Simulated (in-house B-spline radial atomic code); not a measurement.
# Binding energies in Db+

NIST's tabulated ground configuration is [Rn] 5f14 6d2 7s2; each binding energy is the energy of the ion with one electron taken from that subshell, relaxed, less that of the parent. Level of theory: Dirac-Kohn-Sham B3LYP, spherical fractional occupations, Fermi nucleus of rms radius 5.95995 fm; calculated with a B-spline radial code for spherical atoms. Energies include first-order Breit, QED and recoil terms.

Caution: exact exchange at fractional occupations of open shells leaves self-interaction of up to several eV.

```csv
subshell,X-ray name,binding energy (eV),-ε (eV),relaxation (eV)
1s,K,161097,161276.7,-878.3
2s,L1,31816.4,31827.0,-164.8
2p1/2,L2,30939.1,30891.2,-224.6
2p3/2,L3,23395.5,23317.8,-165.2
3s,M1,8395.6,8388.3,-46.1
3p1/2,M2,7957,7944.7,-51.3
3p3/2,M3,6163.7,6138.0,-44.4
3d3/2,M4,5486.5,5445.2,-55.0
3d5/2,M5,5156.8,5113.1,-53.1
4s,N1,2324.8,2316.2,-18.7
4p1/2,N2,2114.2,2105.0,-19.1
4p3/2,N3,1616.8,1602.9,-18.0
4d3/2,N4,1288.2,1272.0,-18.6
4d5/2,N5,1202.8,1185.7,-18.5
4f5/2,N6,770.1,750.0,-20.2
4f7/2,N7,746,725.4,-20.2
5s,O1,572.4,565.7,-9.3
5p1/2,O2,481.7,475.0,-9.1
5p3/2,O3,347.7,339.4,-9.2
5d3/2,O4,215.1,206.7,-8.8
5d5/2,O5,195.6,186.8,-8.9
6s,P1,101,95.4,-6.1
6p1/2,P2,71.43,66.00,-5.81
6p3/2,P3,48.22,42.71,-5.58
5f5/2,-,44.17,36.30,-7.68
5f7/2,-,40.86,32.92,-7.69
7s,-,17.31,14.10,-3.27
6d,-,14.57,10.20,-4.35
```

Relaxation = -ε minus the binding energy without Breit, QED and recoil terms. With a density functional, K lines can miss by some tenths of a per cent, more in light atoms.

Emission lines follow as differences of binding energies, with λ = 12398.42 eV·Å / E:

```json
{"line": "K-L3", "holes": "1s → 2p3/2", "energy (eV)": "137701.9", "wavelength (Å)": "0.090038"}
{"line": "K-L2", "holes": "1s → 2p1/2", "energy (eV)": "130158.3", "wavelength (Å)": "0.095256"}
{"line": "K-M3", "holes": "1s → 3p3/2", "energy (eV)": "154933.7", "wavelength (Å)": "0.080024"}
{"line": "L3-M5", "holes": "2p3/2 → 3d5/2", "energy (eV)": "18238.7", "wavelength (Å)": "0.67979"}
{"line": "L2-M4", "holes": "2p1/2 → 3d3/2", "energy (eV)": "25452.6", "wavelength (Å)": "0.48712"}
{"line": "L1-M3", "holes": "2s → 3p3/2", "energy (eV)": "25652.7", "wavelength (Å)": "0.48332"}
{"line": "L3-M1", "holes": "2p3/2 → 3s", "energy (eV)": "14999.9", "wavelength (Å)": "0.82657"}
{"line": "L2-N4", "holes": "2p1/2 → 4d3/2", "energy (eV)": "29650.9", "wavelength (Å)": "0.41815"}
{"line": "M5-N7", "holes": "3d5/2 → 4f7/2", "energy (eV)": "4410.8", "wavelength (Å)": "2.8109"}
{"line": "M4-N6", "holes": "3d3/2 → 4f5/2", "energy (eV)": "4716.4", "wavelength (Å)": "2.6288"}
```

(1) What screening constant σ does Moseley's law, E = (3/4)·13.6057 eV·(Z - σ)², need for K-L3?

Moseley's non-relativistic formula needs a falling, then negative, screening constant for heavy elements, because relativity binds the 1s electron more strongly than the formula allows.

(2) What does it cost to remove both a 3d5/2 and a 5p1/2 electron?

(3) What does it cost to remove both a 3s and a 4p3/2 electron?

(4) What does it cost to remove both a 3s and a 7s electron?

Answers

(1) σ = -11.17.

(2) 5667.1 eV, which is 28.62 eV more than the two single binding energies together.

(3) 10064 eV, which is 51.63 eV more than the two single binding energies together.

(4) 8422.3 eV, which is 9.384 eV more than the two single binding energies together.

Timing: 42 timed runs behind this took 1.8 to 2.2 s of wall time each (median 1.9 s), on one thread (processor not recorded).
